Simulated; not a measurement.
All-electron atom: the plutonium ion Pu4+ in [Rn] 5f4. All-electron calculation, scalar-relativistic Kohn-Sham, exchange-only PBE, spin-unpolarised, spherical densities, finite nucleus; Fermi nuclear charge, rms radius 5.8948 fm. Program: a radial shooting solver on a logarithmic mesh with Libxc functionals.

Local quantities along the radius. ELF = 1/(1 + alpha^2) is the electron localisation function; alpha = (tau - tau_W)/tau_unif compares the Pauli kinetic energy density with that of the uniform gas; 4 pi r^2 rho is in e/bohr; r v_xc is r times the local exchange-correlation potential (hartree bohr). tau is taken from the large components.

r (bohr)	ELF	alpha	4 pi r^2 rho	r v_xc
0.0008312	1.000	0.01913	19.44	-0.1596
0.001109	1.000	0.02182	28.12	-0.1801
0.001491	0.999	0.02590	40.28	-0.2080
0.001988	0.999	0.03198	55.73	-0.2422
0.002673	0.998	0.04210	75.21	-0.2844
0.003565	0.997	0.05909	96.41	-0.3313
0.004793	0.992	0.09187	117.4	-0.3826
0.006393	0.976	0.1574	132.2	-0.4313
0.008595	0.913	0.3089	136.6	-0.4739
0.01146	0.709	0.6413	129.8	-0.5037
0.01529	0.414	1.190	120.6	-0.5248
0.02056	0.349	1.365	125.6	-0.5702
0.02742	0.554	0.8978	153.2	-0.6962
0.03686	0.737	0.5969	183.0	-0.8318
0.04916	0.664	0.7112	177.7	-0.8932
0.0661	0.380	1.276	149.8	-0.8922
0.08816	0.459	1.086	158.7	-1.019
0.1185	0.701	0.6527	179.3	-1.212
0.1581	0.507	0.9869	138.6	-1.187
0.2125	0.346	1.374	112.0	-1.181
0.2835	0.689	0.6721	130.7	-1.456
0.3811	0.593	0.8282	91.01	-1.393
0.5083	0.309	1.494	48.08	-1.181
0.6834	0.622	0.7802	40.30	-1.310
0.9115	0.508	0.9839	26.31	-1.223
1.226	0.406	1.210	14.74	-1.101
1.635	0.608	0.8025	8.765	-1.043
2.198	0.499	1.003	3.069	-0.7634
2.931	0.109	2.861	0.5013	-0.5666
3.941	0.002	20.05	0.02769	-0.3450
5.256	0.000	368.4	0.0004571	-0.1021

On this mesh the ELF has minima near r = 0.018, 0.076, 0.18, 0.51, 1.1 bohr, which separate the shells, and maxima near 0.037 (0.74), 0.12 (0.70), 0.33 (0.71), 0.79 (0.62), 1.9 (0.61).

The run behind this took 0.22 s of wall time on one thread (processor not recorded).
